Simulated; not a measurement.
Species: sum formula BHCl, net charge 0, doublet state. It need not be the lowest isomer of its formula. SMILES: Cl[BH]

Atoms: B1, Cl2, H3. Bonds: B1-Cl2, B1-H3.

Optimised bond lengths (Å) and angles (degrees) at several levels: SVWN5/def2-TZVP with the program; r2SCAN/def2-TZVP with the program; PBE0/def2-TZVP with the program.

```json
[
 {"coordinate": "B1-Cl2", "SVWN5/def2-TZVP": "___", "r2SCAN/def2-TZVP": "1.715", "PBE0/def2-TZVP": "1.710"},
 {"coordinate": "B1-H3", "SVWN5/def2-TZVP": "___", "r2SCAN/def2-TZVP": "1.193", "PBE0/def2-TZVP": "1.194"},
 {"coordinate": "Cl2-B1-H3", "SVWN5/def2-TZVP": "123.3", "r2SCAN/def2-TZVP": "123.3", "PBE0/def2-TZVP": "123.6"}
]
```

Complete the blanks.


- B1-Cl2, SVWN5/def2-TZVP: 1.698
- B1-H3, SVWN5/def2-TZVP: 1.205
